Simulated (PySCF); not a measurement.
Spectrum to structure. The calculation used TDDFT wB97X-D/def2-SVPD, vertical, gas phase, core orbitals frozen in the response (PySCF). Geometries: GFN2-xTB, one conformer each.

```
state  E (eV)       f    main configurations (H = HOMO, L = LUMO)
   S1    4.32  0.0002                                   H→L (96%)
   S2    5.85  0.0067                                 H-1→L (99%)
   S3    7.62  0.0013     H-1→L+2 (43%), H-2→L (14%), H-3→L (12%)
   S4    7.68  0.0001     H-2→L (32%), H-3→L (25%), H-1→L+2 (17%)
   S5    7.68   0.016        H→L+1 (54%), H→L+3 (21%), H→L+2 (8%)
   S6    7.88   0.032                    H→L+2 (52%), H→L+1 (21%)
   S7    8.19   0.017  H-1→L+1 (68%), H-1→L+3 (13%), H-1→L+6 (8%)
   S8    8.38  0.0068       H-3→L (29%), H-2→L (22%), H-5→L (13%)
```

Triplets computed (Tamm–Dancoff): 3.81, 5.42, 6.59 eV.

Orbital energies (eV): HOMO-3 -12.10, HOMO-2 -11.98, HOMO-1 -9.85, HOMO -9.52, LUMO 0.75, LUMO+1 2.37, LUMO+2 2.61.

Question: Which candidate is it? All have the formula C5H8O2.
A. `CC[C@H]1OCC1=O`
B. `C=C(OC)C(C)=O`
C. `[C@@H]1(C=CCOC1)O`

Answer: A. Its S1 lies at 4.32 eV; the nearest of the others has S1 at 4.02 eV. S1 is HOMO→LUMO (96%). Löwdin shares by element: HOMO oxygen 47% or more, carbon 40% or more; LUMO carbon 52% or more, oxygen 31% or more (atoms not listed hold the other 17%). At the same level the other candidates give, for their lowest levels:
- `O[C@H]1C=CCOC1`: 6.34 eV (f 0.021); 7.15 eV (f 0.008); 7.26 eV (f 0.238); 7.54 eV (f 0.054); 7.59 eV (f 0.011); T1 4.54 eV; HOMO -9.16, LUMO 1.80 eV
- `C=C(OC)C(C)=O`: 4.02 eV (f 0.000); 5.26 eV (f 0.137); 7.04 eV (f 0.047); 7.62 eV (f 0.000); 7.67 eV (f 0.036); T1 3.40 eV; HOMO -9.01, LUMO 0.34 eV

Conformer computed: `[CH3:1][CH2:2][C@H:3]1[O:4][CH2:5][C:6]1=[O:7]`: C1–C2–C3–O4 -176°.

Cost: 3 timed runs behind this (TDDFT wB97X-D/def2-SVPD; inputs of 15 atoms) needed 40 to 72 s of wall time each, on one thread (processor not recorded).
